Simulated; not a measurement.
Results of a calculation; reference values are marked as such.
Correlation energies from several functionals, in hartree. Species: Mo [Kr] 4d5 5s1; Bi [Hg] 6p3. Level of theory: non-relativistic Kohn-Sham, r2SCAN, spin-polarised, spherical densities, point nucleus; meta-GGA in the generalised Kohn-Sham scheme (a radial shooting solver on a logarithmic mesh with Libxc functionals). Every spin shell is full or empty, so the densities are truly spherical. Functionals are evaluated on that one density, not self-consistently.

functional       Mo       Bi
PW92        -3.8160  -8.6281
VWN5        -3.8336  -8.6633
PZ          -3.8086  -8.6343
Wigner      -2.0735  -4.4162
PBE         -2.0834  -5.0937
P86         -2.3643  -5.7241
AM05        -3.5438  -8.1369
OP (B88)    -1.9306  -4.3852
SCAN        -2.0859  -5.1196
B95         -2.5049  -6.3087
Tao-Mo      -2.0002  -4.9783

Of two timed runs behind this, the shorter took 0.31 s of wall time and the longer 0.46 s, on one thread (processor not recorded).
